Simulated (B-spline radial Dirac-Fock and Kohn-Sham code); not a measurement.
Method: relaxed Dirac-Fock hole states (ΔSCF) with Breit and QED corrections and a finite nucleus. Computed with a radial finite-basis atomic code. The model has no electron correlation.

**Question.** An atom or ion in its tabulated ground configuration has these computed binding energies (the last is its least bound level). Which is it?

| level | binding energy (eV) |
| --- | --- |
| 2s | 20853.8 |
| 2p1/2 | 20099.0 |
| 3s | 6420.8 |
| 3d3/2 | 4843.8 |
| 4p1/2 | 2503.0 |
| 4p3/2 | 2294.8 |
| 4f | 1722.1 |

**Answer.** Ra³⁹⁺: Z = 88 with 49 electrons, [Kr] 4d10 4f3.

**Question.** An atom or ion in its tabulated ground configuration has these computed binding energies (the last is its least bound level). Which is it?

| level | binding energy (eV) |
| --- | --- |
| M4 | 4697.4 |
| N2 | 1771.6 |
| N5 | 1048.0 |
| O1 | 516.0 |
| P1 | 129.7 |
| P3 | 83.44 |
| O6,7 | 74.17 |

**Answer.** Es⁵⁺: Z = 99 with 94 electrons, [Rn] 5f8.
